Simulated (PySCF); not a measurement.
## Mayer bond orders and bond lengths

Species: [W(CCH)(CO)5]-, C7HO5W (charge -1 and singlet state).
Cartesian coordinates in Å at the PBE0-D3(BJ)/def2-SVP level; atoms count from 1:
```
atom  x, y, z in Å
W1     0.000   -0.002   -0.401
C2    -0.008   -0.007    1.808
C3    -0.011   -0.010    3.037
H4    -0.015   -0.013    4.111
C5     0.005    0.001   -2.419
O6     0.007    0.001   -3.582
C7     2.055   -0.018   -0.330
O8     3.205   -0.026   -0.288
C9    -2.055    0.014   -0.341
O10   -3.206    0.023   -0.305
C11    0.017    2.053   -0.329
O12    0.027    3.203   -0.285
C13   -0.016   -2.057   -0.336
O14   -0.024   -3.208   -0.296
```

Bond orders from the PBE0/pcSseg-1 (def2-TZVP on W) density (PySCF). Isolated species at its PBE0-D3(BJ)/def2-SVP geometry, gas phase. Atoms past krypton carry effective core potentials; spin–orbit coupling is left out. The pcSseg-1 basis has no diffuse functions, a weakness for an anion.

(1) Set the Mayer orders of the bonds between heavy atoms beside their lengths.

Answers

(1) 
```tsv
bond	length (Å)	Mayer order
W1–C2	2.208	0.701
W1–C5	2.019	1.187
W1–C7	2.056	0.996
W1–C9	2.056	0.996
W1–C11	2.056	0.996
W1–C13	2.056	0.995
C2–C3	1.230	2.649
C5–O6	1.162	2.038
C7–O8	1.152	2.126
C9–O10	1.151	2.126
C11–O12	1.152	2.126
C13–O14	1.151	2.127
```

By pair of heavy elements: C–W: lowest W1–C2 (0.701, 2.208 Å), highest W1–C5 (1.187, 2.019 Å). C–O: lowest C5–O6 (2.038, 1.162 Å), highest C13–O14, C7–O8, C9–O10 and 1 more (2.127, 1.151 Å). Bonds named together lie within 0.004.

Q: And the bonds to hydrogen?

A: C–H: 1.08 (1 bond).

Q: Sum the orders of all bonds at each heavy atom with more than one neighbour.

A: W1 5.871, C2 3.350, C3 3.729, C5 3.225, C7 3.122, C9 3.122, C11 3.122, C13 3.122. Orders between atoms that aren't bonded are not in these sums.

Mayer orders depend on the basis set.

Timing: the PBE0/pcSseg-1 W:def2-TZVP NMR shielding run behind this (14 atoms in its input) needed 2.6 min of wall time on one thread of Arm Neoverse N1, with a peak memory of 1.5 GiB. The host was shared with other jobs.
